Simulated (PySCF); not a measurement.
Someone meant to run PySCF with CASSCF(9,7)/STO-3G on H9Si5, doublet, at a GFN2-xTB geometry.

The PySCF input:
```python
from pyscf import gto, scf, mcscf
import numpy

mol = gto.M(
    atom='''
Si    0.23085845    1.95192192    0.01904667
Si    1.91338441    0.43103640    0.47991822
Si    0.94517649   -1.68256258    0.23694039
Si   -1.28338109   -1.40839765   -0.37934533
Si   -1.77465689    0.87649146   -0.40237598
H     0.13440656    3.06219583    0.98517113
H     2.57779531    0.57705215    1.78391512
H     3.02247391    0.60928021   -0.47162970
H     1.68297364   -2.48559756   -0.74435912
H     1.05698095   -2.46225102    1.47608404
H    -1.54335655   -1.99728491   -1.69803581
H    -2.18372689   -2.14845877    0.51284777
H    -2.30310987    1.28989166   -1.71238741
H    -2.88377649    1.19631905    0.50981808
''',
    basis='sto-3g',
    spin=1,
    verbose=4,
)

mf = scf.ROHF(mol)
mf.kernel()
mc = mcscf.CASSCF(mf, 7, 9)
mc.fix_spin_(ss=0.75)
mc.max_cycle_macro = 1
mc.kernel()
occ = numpy.linalg.eigvalsh(mc.fcisolver.make_rdm1(mc.ci, mc.ncas, mc.nelecas))[::-1]
ss = mc.fcisolver.spin_square(mc.ci, mc.ncas, mc.nelecas)[0]
print('natural occupations', occ.round(4), ' <S^2>', round(ss, 4))
```

It wrote (shortened):

```
CAS (5e+4e, 7o), ncore = 35, nvir = 12
max_cycle_macro = 1
max_cycle_micro = 4
conv_tol = 1e-07
conv_tol_grad = None
orbital rotation max_stepsize = 0.02
orbital rotation threshold for CI restart = 0.01
augmented hessian ah_max_cycle = 30
augmented hessian ah_conv_tol = 1e-12
augmented hessian ah_linear dependence = 1e-14
augmented hessian ah_level shift = 1e-08
augmented hessian ah_start_tol = 2.5
augmented hessian ah_start_cycle = 3
augmented hessian ah_grad_trust_region = 3
kf_trust_region = 3
kf_interval = 4
ci_response_space = 4
ci_grad_trust_region = 3
with_dep4 0
natorb = False
canonicalization = True
sorting_mo_energy = False
ao2mo_level = 2
internal_rotation = False
******** <class 'pyscf.fci.addons.SpinPenaltyFCISolver'> ********
max. cycles = 50
conv_tol = 1e-08
davidson only = True
linear dependence = 1e-12
level shift = 0.001
max iter space = 12
nroots = 1
pspace_size = 400
spin = None
CASCI E = -1433.30231984146  S^2 = 0.7500000
Set conv_tol_grad to 0.000316228
macro iter   1 ( 21 JK    4 micro), CASSCF E = -1433.30844801789  dE = -6.12817643e-03  S^2 = 0.7500000
               |grad[o]|=0.00808  |grad[c]|=0.0559  |ddm|=0.0226  |maxRot[o]|=0.284
1-step CASSCF not converged,   1 macro ( 21 JK   4 micro) steps
CASSCF canonicalization
Density matrix diagonal elements [1.99180044 1.99734027 1.98922436 1.99626273 1.00024333 0.01717289
 0.00795598]
CASSCF energy = -1433.30844801789
CASCI E = -1433.30844801789  E(CI) = -10.8584209840260  S^2 = 0.7500000
natural occupations [1.999  1.998  1.9946 1.9831 1.0003 0.0179 0.0072]  <S^2> 0.75
```

Question: What went wrong, and how is it mended?

Answer: max_cycle_macro is too small. The run doesn't converge: `1-step CASSCF not converged,   1 macro ( 21 JK   4 micro) steps`. Mend: leave the default.
```diff
 mc.fix_spin_(ss=0.75)
-mc.max_cycle_macro = 1
 mc.kernel()
```
The mended run converges to -1433.31877 Eh.
